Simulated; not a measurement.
A set of 12 reactions (atomization), with CCSD(T)/CBS values in kJ/mol:

| reaction | ΔE |
| --- | --- |
| `N[SiH]([O])F`• → F• + 3 H• + N• + O• + Si• | 2520.3 |
| `O[CH2][Al]([SH])[Br]` → Al• + Br• + C• + 4 H• + O• + S• | 3053.5 |
| `O[Si](O)(O)[O][Sn]([Cl])([Cl])[O][Si](O)(O)O` → 2 Cl• + 6 H• + 8 O• + 2 Si• + Sn• | 7959.0 |
| `O=CCC=O` → 3 C• + 4 H• + 2 O• | 3895.4 |
| `CC(=O)C(C)C(C)=O` → 6 C• + 10 H• + 2 O• | 7663.5 |
| `B/C=C\O[SiH2][GaH2]` → B• + 2 C• + Ga• + 8 H• + O• + Si• | 4857.4 |
| `CC(F)CF` → 3 C• + 2 F• + 6 H• | 4288.1 |
| `BrC1B[SiH2]1` → B• + Br• + C• + 4 H• + Si• | 2532.5 |
| `C[O][Mg][Br]` → Br• + C• + 3 H• + Mg (atom) + O• | 2378.1 |
| `C=[N][AlH][SiH3]` → Al• + C• + 6 H• + N• + Si• | 3229.2 |
| `CCC(C)=O` → 4 C• + 8 H• + O• | 5323.6 |
| `[GeH3]/[N]=C1\O[SiH2]1` → C• + Ge• + 5 H• + N• + O• + Si• | 3379.2 |

Gas-phase electronic energies from the program, PBE0-D4/def2-TZVP geometries. CCSD(T)/CBS adds triple-zeta CCSD(T) − MP2 to the extrapolated MP2 energy (def2 sets, frozen cores). Small cases extrapolate CCSD(T) itself. Double bonds are as drawn, so ΔE can hold a change between cis and trans. Functionals use def2-TZVPP. B3LYP here is the variant with VWN-RPA as its local correlation; programs differ in this. No spin–orbit coupling; open shells (•) take unrestricted orbitals. Spin–orbit coupling would lower the free atoms: a little for Al, B, C, Cl, F, O, S, Si; clearly for Br, Ga, Ge; strongly for Sn. def2 core potentials past Kr. For Br, Ga, Ge, Mg, Sn outer-core shells are correlated without core-valence functions, so the limit isn't a true one: a few kJ/mol of doubt a bond, and 10 to 20 or more in all where bonds break to atoms. Scalar relativity is left out up to krypton. One conformer a species, not always the lowest.

(1) Give the mean, mean absolute and largest difference (level minus CCSD(T)/CBS, kJ/mol) for: PBE-D4, PBE0-D4, B3LYP-D4, B2PLYP, PBE, r2SCAN, PBE0, MP2/def2-TZVPP, CCSD/def2-TZVPP, CCSD(T)/def2-TZVPP, HF/def2-QZVPP, SCS-MP2/def2-QZVPP, MP2/CBS(def2), CCSD/CBS(def2). (Best estimate.)

The largest T1 diagnostic in the set is 0.025, for `N[SiH]([O])F`• (customary mark 0.045).

CCSD(T)/CBS is a level of theory with its own doubt, and the functionals carry their triple-zeta basis error, so these figures describe this set and don't rank the functionals.

Answers

(1) Computed: 
```csv
level,mean,mean absolute,largest
PBE-D4,86.7,86.7,241.7
PBE0-D4,-9.4,44.3,-202.9
B3LYP-D4,-17.8,28.9,-185.4
B2PLYP,-57.2,57.2,-229.2
PBE,61.2,71.3,200.4
r2SCAN,6.5,21.6,-84.4
PBE0,-31.2,49.0,-274.0
MP2/def2-TZVPP,-28.2,32.5,-81.0
CCSD/def2-TZVPP,-193.2,193.2,-469.1
CCSD(T)/def2-TZVPP,-121.1,121.1,-304.9
HF/def2-QZVPP,-1210.4,1210.4,-2557.0
SCS-MP2/def2-QZVPP,17.1,17.3,56.7
MP2/CBS(def2),92.7,92.7,317.5
CCSD/CBS(def2),-72.7,72.7,-164.3
```

Wall times of runs on species here (7 to 19 atoms): PBE-D4/def2-TZVPP single point (12 runs), 1.6 to 12 s each on 2 to 11 threads, plus one NVIDIA H100 GPU for 3 of the runs; PBE0-D4/def2-TZVPP single point (12 runs), 1.7 to 14 s each on 2 to 11 threads, plus one NVIDIA H100 GPU for 3 of the runs; MP2/def2-QZVPP single point (11 runs), 8 to 60 s each on 2 to 11 threads, plus one NVIDIA H100 GPU for 3 of the runs; CCSD(T)/def2-QZVPP single point, 36 s on one NVIDIA H100 GPU, with 2 threads; CCSD(T)/def2-TZVPP single point (12 runs), 12 s to 4.3 min each on 2 to 11 threads, plus one NVIDIA H100 GPU for 4 of the runs; PBE0-D4/def2-TZVP vibrational analysis (9 runs), 93 s to 5.7 min each on 2 to 4 threads, plus one NVIDIA H100 GPU for one of the runs. They ran on various AMD EPYC, Arm Neoverse and Intel Xeon processors (where recorded). Some hosts and some GPUs were shared, and the program was a development build.
